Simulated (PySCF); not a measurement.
An unknown is described by computed data only.

Formula: C5H4O2.

| Property | Result |
| --- | --- |
| NMR, other nuclei | isotropic shieldings of nuclei other than C and H, by class: -310 (1 O), 26 (1 O) ppm [GIAO PBE0/pcSseg-1] |
| 1H NMR | chemical shifts (computed TMS as zero) by class: 9.75 (1 H), 7.52 (1 H), 7.50 (1 H), 6.75 (1 H) ppm [GIAO PBE0/pcSseg-1] |
| Couplings | largest of the computed one-bond spin–spin couplings (means over like bonds): 13C–1H +212.7, 13C–1H +190.0, 13C–1H +186.9, 13C–1H +181.9, 13C–13C +78.4, 13C–13C +73.3, 13C–13C +72.0, 13C–13C +56.6 Hz [B3LYP/pcJ-1, spin–dipole term left out] |
| Dipole | 3.60 D [PBE0/pcSseg-1] |
| 13C NMR | chemical shifts (computed TMS as zero) by class: 181.1 (1 C), 157.6 (1 C), 150.9 (1 C), 121.3 (1 C), 118.4 (1 C) ppm [GIAO PBE0/pcSseg-1] |
| Rotational structure | rotational constants A, B, C: 8.243, 2.057, 1.646 GHz [PBE0-D3(BJ)/def2-SVP] |

The electronic properties come from PySCF, for the isolated species, density fitting. Levels stand in brackets. Isolated species at its PBE0-D3(BJ)/def2-SVP geometry (one conformer only). NMR classes are plain means over equivalent atoms (diastereotopic ones count apart unless rotation or inversion swaps them), as if these changed places fast.

Problem. Propose a structure and show how it fits.

Solution. Numbering: `[O:1]=[CH:2][c:3]1[cH:4][cH:5][cH:6][o:7]1`. Its formula, C5H4O2, gives 4 degrees of unsaturation: 1 ring and 3 π bonds in the structure found (Kekulé form). 5 carbons fall into 5 classes; from least to most shielded: aldehyde carbon [C2] (181.1 ppm), substituted aromatic carbon [C3] (157.6 ppm), aromatic CH next to a ring oxygen [C6] (150.9 ppm), aromatic CH carbon [C4] (121.3 ppm), aromatic CH carbon [C5] (118.4 ppm). Hydrogen classes from least to most shielded: 1 H on an aldehyde carbon, C2 (9.75 ppm), 1 H on an aromatic CH carbon, C4 (7.52 ppm), 1 H on an aromatic CH next to a ring oxygen, C6 (7.50 ppm), 1 H on an aromatic CH carbon, C5 (6.75 ppm). The other shieldings belong to: -310 ppm, aldehyde oxygen [O1]; 26 ppm, furan-type oxygen [O7]. The couplings run between: +212.7 Hz, aromatic CH next to a ring oxygen [C6] and its hydrogen; +190.0 Hz, aromatic CH carbon [C4] and its hydrogen; +186.9 Hz, aromatic CH carbon [C5] and its hydrogen; +181.9 Hz, aldehyde carbon [C2] and its hydrogen; +78.4 Hz, aldehyde carbon [C2] and substituted aromatic carbon [C3]; +73.3 Hz, substituted aromatic carbon [C3] and aromatic CH carbon [C4]; +72.0 Hz, aromatic CH carbon [C5] and aromatic CH next to a ring oxygen [C6]; +56.6 Hz, aromatic CH carbon [C4] and aromatic CH carbon [C5]. The optimised geometry has point group Cs and is an asymmetric top. Structure: furfural, `c1ccc(C=O)o1`. Computed isomers that give other values at the same levels: `O=Cc1ccoc1` (13C chemical shifts (computed TMS as zero) by class: 185.0 (1 C), 154.3 (1 C), 148.3 (1 C), 134.2 (1 C), 114.3 (1 C) ppm). The assignments are read from this structure; whether some other isomer fits the data as well wasn't checked.

Conformer computed: `[O:1]=[CH:2][c:3]1[cH:4][cH:5][cH:6][o:7]1`: O1–C2–C3–C4 0°.

Wall-clock times with 11 atoms in the input: PBE0/pcSseg-1 NMR shielding (2 runs), 8.9 to 11 s each; B3LYP/pcJ-1 indirect spin-spin coupling, 16 s; PBE0-D3(BJ)/def2-SVP geometry optimisation, 33 s. They ran on one thread (processor not recorded). The times give a sense of scale, and aren't a controlled comparison.
